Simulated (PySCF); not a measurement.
Compound: C2H12NSi3 (doublet state).
Z-matrix (Å and degrees, GFN2-xTB geometry), rows numbered from 1:
```
C 
N   1  1.4411
Si  2  1.7250  1  123.48
Si  3  2.3042  2  108.53  1    55.46
C   4  1.9076  3  111.48  2    40.28
Si  5  1.8956  4  112.37  3    49.66
H   1  1.0970  2  112.73  3    85.88
H   1  1.0931  2  110.32  3  -153.14
H   1  1.0888  2  109.06  3   -33.96
H   2  1.0088  1  111.10  3  -148.17
H   3  1.4673  2  101.74  1   178.71
H   3  1.4825  2  113.34  1   -68.28
H   4  1.4730  3  110.89  2   159.64
H   4  1.4777  3  114.68  2   -82.50
H   5  1.0902  4  109.49  3   -71.73
H   5  1.0922  4  110.09  3   171.92
H   6  1.4646  5  113.13  4  -175.71
H   6  1.4612  5  112.82  4    57.11
```

The hyperfine couplings belong to this conformer and change with its torsions.

As a line formula: `CN[SiH2][SiH2]C[SiH2]` [radical].

Method: PySCF 2.14.0, UKS B3LYP, pcH-1 on C H N Si, non-relativistic, mean-field spin-orbit, GIAO. One conformer (not necessarily the lowest) at the GFN2-xTB geometry, without solvent, vibrations or thermal averaging. A GFN2-xTB geometry isn't a minimum of the functional, and hyperfine couplings can be far from their values at a DFT geometry, by a factor of two or more for some ions and for spin on atoms past the first row. No stability test was run, so a lower SCF solution isn't excluded.

Principal values of hyperfine tensors in MHz (contact, dipolar and spin–orbit terms together), for some of the nuclei:

```csv
atom,isotope,A1,A2,A3
Si6,29Si,-639.55,-373.05,-372.85
H17,1H,24.06,35.25,42.83
H18,1H,21.07,32.52,40.18
C5,13C,14.44,14.67,25.02
Si4,29Si,-7.08,-5.68,-5.20
H11,1H,3.47,3.89,9.20
H15,1H,-0.80,0.68,9.50
N2,14N,1.90,1.94,4.04
```

Q: Split each tensor into its isotropic and traceless parts, and turn a_iso into mT with g = 2.0036.

A: a_iso is a third of the trace, T = A − a_iso, and a(mT) = a(MHz)/(g × 13.996). The tensors hold a spin–orbit part: the run splits a_iso into a_FC + a_SO, and T includes its anisotropic share.

| atom | a_iso (MHz) | a_FC | a_SO | a_iso (mT) | T1 | T2 | T3 |
| --- | --- | --- | --- | --- | --- | --- | --- |
| Si6 | -461.82 | -462.88 | 1.06 | -16.468 | -177.73 | 88.77 | 88.96 |
| H17 | 34.05 | 34.03 | 0.02 | 1.214 | -9.99 | 1.20 | 8.78 |
| H18 | 31.25 | 31.23 | 0.02 | 1.115 | -10.19 | 1.26 | 8.93 |
| C5 | 18.04 | 18.01 | 0.03 | 0.643 | -3.60 | -3.37 | 6.97 |
| Si4 | -5.99 | -5.99 | 0.00 | -0.213 | -1.10 | 0.31 | 0.79 |
| H11 | 5.52 | 5.52 | 0.00 | 0.197 | -2.05 | -1.63 | 3.68 |
| H15 | 3.13 | 3.12 | 0.01 | 0.111 | -3.93 | -2.45 | 6.38 |
| N2 | 2.62 | 2.62 | 0.00 | 0.094 | -0.73 | -0.69 | 1.41 |

Q: What spin density at the nucleus of C5 lies behind its contact coupling (g_N = 1.40482)?

A: a_FC = 800.24 MHz bohr³ × g_N × ρ(0)/(2S). With a_FC = 18.01 MHz and 2S = 1, ρ(0) = 0.01602 bohr⁻³.

Q: H16 (1H, g_N = 5.58569) isn't in the table. Its spin density at the nucleus is 0.014 bohr⁻³. What is its contact coupling?

A: By the same relation, a_FC = 62.6 MHz. Its full tensor has the principal values 58.41, 63.00, 66.35 MHz.

Q: Which nucleus of the table has the largest anisotropic coupling, and what is its form?

A: Si6: -177.7, 88.8, 89.0 MHz (the dipolar term alone has -176.7, 88.3, 88.5), axial, in the ratio +1:+1:−2, the form that spin in one p orbital centred on that nucleus gives (the nuclear moment is negative).

Q: In a single crystal, with the field along each principal axis of the tensor of H17 in turn, what first-order splitting does this nucleus give (isotropic g, quadrupole terms neglected)?

A: 2 lines (I = 1/2), spaced by |A_i|/(g × 13.996): 0.86, 1.26, 1.53 mT along the axes of A1, A2 and A3.

The PySCF run behind this (18 atoms in its input) took 98 s of wall time on one thread of Arm Neoverse V2, with a peak memory of 0.97 GiB. The host was shared with other jobs.
